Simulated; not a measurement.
Input (wB97X-V/def2-TZVP):

Input:
```yaml
crystal:
  periodic: [false, false, false]
  atoms:
    - {symbol: Si, position_ang: [-0.87920555, -0.78195471, 1.06171613]}
    - {symbol: H, position_ang: [-1.89911641, -1.21899959, 0.01694135]}
    - {symbol: Br, position_ang: [0.40594269, 0.34761045, -0.42517049]}
basis:
  gaussian:
    orbitals: def2-TZVP
hamiltonian:
  xc: {name: wB97X-V}
relax: {f_tol: 0.003, max_steps: 100}
```

Output:

```
Functional definition: wB97X-V
integrals: 0.04 GiB planned
709 factors; their error is unknown
integrals: 0.07 GiB planned
147 factors; integrals over basis functions are off by at most 2.8e-5 eV
mean field: 0.35 GiB planned
mean field evaluation 1: about -77931.4889 eV, gradient 1.0e1 eV
mean field evaluation 2: about -77931.8055 eV, gradient 6.1e0 eV
mean field evaluation 4: about -77931.9159 eV, gradient 5.1e-1 eV
mean field evaluation 8: about -77932.2225 eV, gradient 2.8e-1 eV
mean field evaluation 16: about -77932.2226 eV, gradient 1.2e-5 eV
mean field -77932.22262160 eV, -2863.9563569859 hartree, gradient 1.2e-5 eV, S^2 0.000000; 0 other end points of the search recorded, 0 dependent functions left out
the calculation of the forces begins
reference -77932.22262017 eV, -2863.9563569336 hartree; 25, 25 occupied and 66, 66 virtual orbitals, 709 factors
relax step   1: F+E_penalty+E_count = -77932.22262160 eV  Δ(F+E_penalty+E_count) = +0.000e0 eV  max|allowed force component| = 2.636e-1 eV/Å  Δτ_max = 0.0000 Å  (31 SCF iters, accepted)
these checks for a lower state are left out or cut short: starts, cluster_reference, orbital_swaps, neighbouring_geometries, increment
integrals: 0.04 GiB planned
709 factors; their error is unknown
integrals: 0.07 GiB planned
147 factors; integrals over basis functions are off by at most 2.7e-5 eV
mean field: 0.35 GiB planned
mean field -77932.22730842 eV, -2863.9565292236 hartree, gradient 2.5e-5 eV, S^2 0.000000; 0 other end points of the search recorded, 0 dependent functions left out
the calculation of the forces begins
reference -77932.22730700 eV, -2863.9565291714 hartree; 25, 25 occupied and 66, 66 virtual orbitals, 709 factors
relax step   2: F+E_penalty+E_count = -77932.22730842 eV  Δ(F+E_penalty+E_count) = -4.687e-3 eV  max|allowed force component| = 6.829e-2 eV/Å  Δτ_max = 0.0189 Å  (34 SCF iters, accepted)
these checks for a lower state are left out or cut short: starts, cluster_reference, orbital_swaps, neighbouring_geometries, increment
integrals: 0.04 GiB planned
709 factors; their error is unknown
integrals: 0.07 GiB planned
147 factors; integrals over basis functions are off by at most 2.7e-5 eV
mean field: 0.35 GiB planned
mean field evaluation 32: about -77932.2275 eV, gradient 2.5e-5 eV
mean field -77932.22748760 eV, -2863.9565358081 hartree, gradient 2.5e-5 eV, S^2 0.000000; 0 other end points of the search recorded, 0 dependent functions left out
the calculation of the forces begins
reference -77932.22748617 eV, -2863.9565357559 hartree; 25, 25 occupied and 66, 66 virtual orbitals, 709 factors
relax step   3: F+E_penalty+E_count = -77932.22748760 eV  Δ(F+E_penalty+E_count) = -1.792e-4 eV  max|allowed force component| = 3.193e-2 eV/Å  Δτ_max = 0.0092 Å  (34 SCF iters, accepted)
these checks for a lower state are left out or cut short: starts, cluster_reference, orbital_swaps, neighbouring_geometries, increment
integrals: 0.04 GiB planned
709 factors; their error is unknown
integrals: 0.07 GiB planned
147 factors; integrals over basis functions are off by at most 2.7e-5 eV
mean field: 0.35 GiB planned
mean field -77932.22757513 eV, -2863.9565390250 hartree, gradient 2.5e-5 eV, S^2 0.000000; 0 other end points of the search recorded, 0 dependent functions left out
the calculation of the forces begins
reference -77932.22757371 eV, -2863.9565389728 hartree; 25, 25 occupied and 66, 66 virtual orbitals, 709 factors
relax step   4: F+E_penalty+E_count = -77932.22757513 eV  Δ(F+E_penalty+E_count) = -8.754e-5 eV  max|allowed force component| = 4.217e-4 eV/Å  Δτ_max = 0.0037 Å  (35 SCF iters, accepted)
integrals: 0.04 GiB planned
709 factors; their error is unknown
integrals: 0.07 GiB planned
147 factors; integrals over basis functions are off by at most 2.7e-5 eV
mean field: 0.35 GiB planned
mean field evaluation 64: about -77932.2276 eV, gradient 4.2e-5 eV
mean field -77932.22757513 eV, -2863.9565390250 hartree, gradient 2.5e-5 eV, S^2 0.000000; 1 other end points of the search recorded, 0 dependent functions left out
the calculation of the forces begins
reference -77932.22757371 eV, -2863.9565389728 hartree; 25, 25 occupied and 66, 66 virtual orbitals, 709 factors
Total energy: -77932.22757371 eV, -2863.9565389728 hartree
Atom 0 at    -0.873466    -0.776803     1.054558 Å, force    -0.000378    -0.000178    -0.000309 eV/Å
Atom 1 at    -1.893217    -1.215031     0.016011 Å, force     0.000422     0.000201     0.000335 eV/Å
Atom 2 at     0.394304     0.338491    -0.417082 Å, force    -0.000044    -0.000023    -0.000026 eV/Å
Dipole moment:    -0.168302    -0.128349     0.099905 e Å
```
